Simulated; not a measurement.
All-electron atom: Lr V in [Rn] 5f13.

Method: non-relativistic Kohn-Sham, PBE, spin-unpolarised, spherical densities, point nucleus; relativity is left out, which matters for an element this heavy; computed with a radial shooting solver on a logarithmic mesh with Libxc functionals.

Energy parts (eV):
part                       energy
total                  -913202.34
kinetic                 913040.54
electron-nucleus      -2163109.62
Hartree                 351110.77
exchange-correlation    -14244.03

Orbitals (lengths in bohr, moments of r in powers of bohr; <r^-3> diverges for s and p1/2; r(max) is where P^2 peaks):
orbital  occ.  eigenvalue (eV)  <r^-3>      <r^2>      <r>    r(max)
1s          2        -127053.3       -  0.0002874  0.01467  0.009745
2s          2        -22576.64       -   0.004375  0.06114   0.05256
2p          6        -21928.17   40040   0.003203  0.05148   0.04062
3s          2        -5929.430       -    0.02591   0.1509    0.1410
3p          6        -5604.035    9289    0.02350   0.1427    0.1318
3d         10        -4995.918    1712    0.01759   0.1230    0.1022
4s          2        -1611.550       -     0.1119   0.3156    0.3031
4p          6        -1455.187    2536     0.1110   0.3132    0.2989
4d         10        -1161.992   436.1     0.1070   0.3057    0.2850
4f         14        -750.8842   119.5    0.09431   0.2858    0.2365
5s          2        -387.8070       -     0.4457   0.6320    0.6049
5p          6        -322.7900   663.4     0.4766   0.6521    0.6178
5d         10        -206.5128   98.54     0.5625   0.7046    0.6477
5f         13         -65.7769   17.01     0.9480   0.8956    0.7308
6s          2         -84.5724       -      2.174    1.398     1.282
6p          6         -65.6372   106.5      2.648    1.540     1.387

The highest occupied level is 6p at -65.637 eV. Virial ratio -V/T = 2.00018. Summed over all electrons, <r^2> = 45.62 bohr^2, which gives a Langevin (diamagnetic) susceptibility term of -36.1 x 10^-6 cm^3/mol.

Timing: the calculation behind this took 0.13 s of wall time on one thread (processor not recorded).
